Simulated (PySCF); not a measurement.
Cu(CNMe)(OMe), C3H6CuNO (singlet state).
SMILES: `C[N+]#[C-]->[Cu][O]C`

The closed-shell ground state was solved at several levels (PySCF, density fitting, gas phase, non-relativistic). Isolated species at its PBE0-D3(BJ)/def2-SVP geometry, gas phase.

| level | basis functions | HOMO (eV) | LUMO (eV) | gap (eV) | dipole (D) |
| --- | --- | --- | --- | --- | --- |
| PBE/pcSseg-1 (pcSseg-2 on Cu) | 188 | -4.22 | -1.67 | 2.55 | 7.57 |
| PBE0/pcSseg-1 (pcSseg-2 on Cu) | 188 | -5.42 | -0.81 | 4.61 | 8.57 |
| wB97X-D/def2-SVPD | 185 | -7.46 | 0.64 | 8.10 | 9.08 |
| PBE/pcJ-1 (pcSseg-1 on Cu) | 240 | -4.14 | -1.63 | 2.51 | 7.64 |

Estimate the row for B3LYP/pcSseg-1 (pcSseg-2 on Cu), a basis of 188 functions; the other rows only guide the guess.

HOMO -5.21 eV, LUMO -1.04 eV, gap 4.17 eV, dipole 8.41 D.

Over all these levels, which gives the widest orbital gap and which the narrowest?

wB97X-D/def2-SVPD (range-separated hybrid) has the widest, 8.10 eV, and PBE/pcJ-1 (pcSseg-1 on Cu) (GGA) the narrowest, 2.51 eV. Functional and basis both differ between the two, so the spread mixes both effects.

In the pcSseg-1 (pcSseg-2 on Cu) basis, how does the gap go with the fixed share of exact exchange?

PBE (0 %) 2.55 eV; B3LYP (20 %) 4.17 eV; PBE0 (25 %) 4.61 eV. Each rise in the share widens the gap here.

How far do the dipole and the HOMO energy spread over the levels?

The dipole runs from 7.57 to 9.08 D (mean 8.25 D) and the HOMO from -7.46 to -4.14 eV.

Wall-clock times with 12 atoms in the input: B3LYP/pcSseg-1 Cu:pcSseg-2 NMR shielding, 49 s; PBE0/pcSseg-1 Cu:pcSseg-2 NMR shielding, 83 s; PBE/pcSseg-1 Cu:pcSseg-2 NMR shielding, 89 s; TDDFT wB97X-D/def2-SVPD, 96 s; PBE/pcJ-1 Cu:pcSseg-1 indirect spin-spin coupling, 99 s. They ran on one thread of AMD EPYC. This isn't a like-for-like benchmark. The hosts were shared with other jobs.
